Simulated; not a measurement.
Species: I2+. Configuration: [Kr] 4d9 5s2 5p3 6s1 (not the ground configuration). Method: scalar-relativistic Kohn-Sham, r2SCAN, spin-unpolarised, spherical densities, finite nucleus; meta-GGA in the generalised Kohn-Sham scheme; Fermi nuclear charge, rms radius 4.75 fm; computed with a radial shooting solver on a logarithmic mesh with Libxc functionals.

Radial electron density D(r) = 4 pi r^2 rho(r):

| r (bohr) | D(r) (e/bohr) |
|---|---|
| 0.002723 | 10.32 |
| 0.00369 | 16.31 |
| 0.005001 | 24.86 |
| 0.006778 | 36.07 |
| 0.009186 | 49.02 |
| 0.01235 | 60.83 |
| 0.01674 | 68.17 |
| 0.02268 | 67.66 |
| 0.03074 | 61.85 |
| 0.04167 | 60.93 |
| 0.05602 | 72.69 |
| 0.07592 | 87.77 |
| 0.1029 | 83.59 |
| 0.1394 | 65.65 |
| 0.189 | 66.88 |
| 0.2541 | 74.54 |
| 0.3444 | 50.57 |
| 0.4667 | 25.27 |
| 0.6325 | 27.11 |
| 0.8572 | 23.08 |
| 1.162 | 10.70 |
| 1.562 | 5.361 |
| 2.117 | 3.032 |
| 2.869 | 1.113 |
| 3.888 | 0.4733 |
| 5.269 | 0.2017 |
| 7.085 | 0.03072 |
| 9.601 | 0.0009842 |

D(r) has 4 maxima, at r = 0.0190, 0.0842, 0.242, 0.691 bohr, and minima at 0.0370, 0.160, 0.510 bohr, inside which lie 1.98, 11.19, 28.93 electrons.

The calculation behind this took 0.11 s of wall time on one thread (processor not recorded).
